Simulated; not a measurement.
Consider the ligand exchange at a Ti–O bond: `CC[O][Ti]([F])([F])[F]` + `OCC(F)(F)F` → `FC(F)(F)C[O][Ti]([F])([F])[F]` + `CCO`.

Computed with an electronic-structure code on PBE0-D4/def2-TZVP structures; ΔE is electronic, products minus reactants. CBS: MP2 limit from def2 TZ/QZ plus the TZ coupled-cluster correction, frozen cores. DFT in def2-TZVPP. B3LYP here is the variant with VWN-RPA as its local correlation; programs differ in this. For Ti outer-core shells are correlated without core-valence functions, which leaves a few kJ/mol of doubt a bond. Scalar relativity is left out up to krypton. Each species was taken in one conformer, which may not be the lowest.

```tsv
level	ΔE (kcal/mol)	difference from CCSD(T)/CBS
PBE0-D4	3.9	-0.4
B3LYP-D4	4.0	-0.3
r2SCANh-D4	3.9	-0.4
BHLYP-D4	4.0	-0.3
ωB97X-V	3.8	-0.5
PBE	4.2	-0.1
RPA@PBE/def2-TZVPP	3.9	-0.4
CCSD(T)/def2-TZVPP	4.3	0.0
HF/def2-QZVPP	3.9	-0.4
SCS-MP2/def2-QZVPP	4.6	0.3
CCSD(T)/CBS	4.3	0
```

Largest T1 diagnostic among the species: 0.022, so the coupled-cluster value is less sure than usual.

Leaving LDA and LC-ωPBE aside and taking each functional with its dispersion term where it has one, the values, not all of them listed here, spread over 1.4 kcal/mol, from revPBE-D4 to B2PLYP.

CCSD(T)/CBS has its own doubt, a few kJ/mol and more with outer-core shells, so smaller differences from it don't rank the levels.

Wall-clock times of runs on species here: PBE0-D4/def2-TZVP vibrational analysis (4 runs), 39 s to 2.6 min each. They ran on 2 to 4 threads of AMD EPYC 7R13 or AMD EPYC 9R45 (where recorded), plus one NVIDIA H100 GPU for 2 of the runs. Some shared hosts and GPUs; development build.
